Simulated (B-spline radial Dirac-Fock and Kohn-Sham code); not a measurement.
Relativistic shifts of the levels of Sg¹⁵⁺

System: Sg¹⁵⁺ in the configuration [Rn] 5f5 (tabulated as the ground configuration, which this calculation does not bear out).

Both columns are ΔSCF binding energies of the configuration average from an atomic code on a B-spline grid: non-relativistic Hartree-Fock with a point nucleus, and Dirac-Fock with a finite nucleus and the Coulomb interaction alone, averaged over the two j levels with weights 2j+1.

```tsv
shell	Hartree-Fock (eV)	Dirac-Fock (eV)	shift (eV)	shift (%)
1s	135861.0	166307.0	+30445.96	+22.41
2s	24700.9	33353.1	+8652.16	+35.03
2p	23991.3	27015.2	+3023.94	+12.60
3s	6848.6	9121.7	+2273.10	+33.19
3p	6492.3	7369.6	+877.35	+13.51
3d	5833.1	5794.5	-38.56	-0.66
4s	2148.6	2803.5	+654.92	+30.48
4p	1974.6	2218.4	+243.79	+12.35
4d	1650.3	1632.1	-18.14	-1.10
4f	1195.0	1118.1	-76.85	-6.43
5s	754.0	938.3	+184.33	+24.45
5p	675.9	737.4	+61.50	+9.10
5d	532.6	521.0	-11.65	-2.19
5f	358.9	336.4	-22.53	-6.28
6s	323.0	377.4	+54.38	+16.83
6p	288.6	305.6	+16.96	+5.88
```

Relativity binds 1s, 2s, 2p, 3s, 3p, 4s, 4p, 5s, 5p, 6s, 6p more strongly, among those listed most of all 2s in relative terms, and 3d, 4d, 4f, 5d, 5f more weakly, because the contracted s and p shells screen the nucleus better.
